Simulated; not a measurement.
Stepwise reaction of `C[N](C)[Cd][N](C)C` with water, as a gas-phase model of exchange steps in deposition or etching. ΔE in kJ/mol.

Isolated molecules relaxed with PBE0-D4/def2-TZVP; ΔE leaves out vibrations. CCSD(T)/CBS adds triple-zeta CCSD(T) − MP2 to the extrapolated MP2 energy (def2 sets, frozen cores). This one scheme is used for every species. Functionals use def2-TZVPP. B3LYP here is the variant with VWN-RPA as its local correlation; programs differ in this. Elements past krypton have def2 core potentials. For Cd outer-core shells are correlated without core-valence functions, which leaves a few kJ/mol of doubt a bond. Each species was taken in one conformer, which may not be the lowest.

| step | reaction | PBE-D4 | B3LYP-D4 | ωB97M-V | CCSD(T)/CBS |
| --- | --- | --- | --- | --- | --- |
| 1 | `C[N](C)[Cd][N](C)C` + H₂O → `C[N](C)[Cd][OH]` + `CNC` | -28.9 | -30.2 | -30.8 | -27.6 |
| 2 | `C[N](C)[Cd][OH]` + H₂O → `[OH][Cd][OH]` + `CNC` | -23.5 | -26.0 | -28.0 | -24.5 |

(1) By hand: ΔE of the 2 steps together at CCSD(T)/CBS.

## Answers

(1) (-27.6) + (-24.5) = -52.1 kJ/mol, or -26.1 kJ/mol a step.

In ΔE the steps differ by no more than 3.1 kJ/mol. All are downhill at CCSD(T)/CBS. PBE-D4 differs from CCSD(T)/CBS by -1.3 to 1.0 kJ/mol a step. Only this route is followed, and other bonds may react first. Isolated molecules leave out the surface, adducts and barriers. Largest T1 diagnostic: 0.017.

Wall-clock times of runs on species here (3 to 19 atoms): PBE0-D4/def2-TZVPP single point (5 runs), 0.2 to 7.5 s each on 2 to 4 threads, plus one NVIDIA H100 GPU for one of the runs; PBE0-D4/def2-TZVP vibrational analysis (4 runs), 0.8 s to 2.7 min each on 2 to 4 threads. They ran on various AMD EPYC and Arm Neoverse processors (where recorded). Some hosts and some GPUs were shared with other jobs. The program was a development build.
